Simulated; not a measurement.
Results of a calculation; reference values are marked as such.
Sb27+, 24 electrons, occupied as [Ne] 3s1 3p6 3d6 4f1 (not the ground configuration).

Level of theory: scalar-relativistic Kohn-Sham, PBE, spin-unpolarised, spherical densities, finite nucleus; Fermi nuclear charge, rms radius 4.6802 fm (a radial shooting solver on a logarithmic mesh with Libxc functionals).

Energy parts (hartree):
part                        energy
total                  -6000.97602
kinetic                 6293.69036
electron-nucleus      -13504.28373
Hartree                 1340.58265
exchange-correlation    -130.96529

Orbitals (lengths in bohr, moments of r in powers of bohr; <r^-3> diverges for s and p1/2):
| orbital | occ. | eigenvalue (hartree) | <r^-3> | <1/r> |
|---|---|---|---|---|
| 1s | 2 | -1155.705 | - | 54.32 |
| 2s | 2 | -210.2779 | - | 12.48 |
| 2p | 6 | -193.2117 | 5084 | 11.97 |
| 3s | 1 | -69.00090 | - | 4.694 |
| 3p | 6 | -63.45367 | 1089 | 4.499 |
| 3d | 6 | -55.62522 | 155.9 | 4.293 |
| 4f | 1 | -25.09275 | 11.85 | 1.939 |

The highest occupied level is 4f at -682.81 eV. Summed over all electrons, <r^2> = 1.824 bohr^2, which gives a Langevin (diamagnetic) susceptibility term of -1.44 x 10^-6 cm^3/mol. The density falls to 0.001 e/bohr^3 at r = 1.33 bohr.

Timing: the calculation behind this took 0.11 s of wall time on one thread (processor not recorded).
